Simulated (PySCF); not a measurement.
## At⁴⁷⁺: ionisation energy

At⁴⁷⁺ [Kr] 4d2 (3F) → At⁴⁸⁺ [Kr] 4d1 (2D), as a difference of total energies. Calculation: PySCF 2.14, in an uncontracted even-tempered set (18 s from 5.9 bohr⁻², ratio 2.5; 14 p from 7.6 bohr⁻², ratio 2.5; 8 d from 7.6 bohr⁻², ratio 2.5; 4 f from 31 bohr⁻², ratio 2.7; 3 g from 47 bohr⁻², ratio 2.7); scalar relativity by spin-free X2C-1e. The calculations carry no spin-orbit coupling.

| method | ionisation energy (eV) |
| --- | --- |
| UHF | 2489.3 |
| r2SCANh | 2490.9 |
| PBEsol | 2490.6 |

Spin-orbit coupling is strong in these open shells (close to jj coupling). The scalar numbers leave it out and a first-order estimate fails, so it can dominate the gap to the real levels.

Breit and QED terms and the two-electron picture change are absent.

For comparison: 2510 ± 4 eV (theoretical estimate listed by NIST; NIST Atomic Spectra Database, ionization energies).
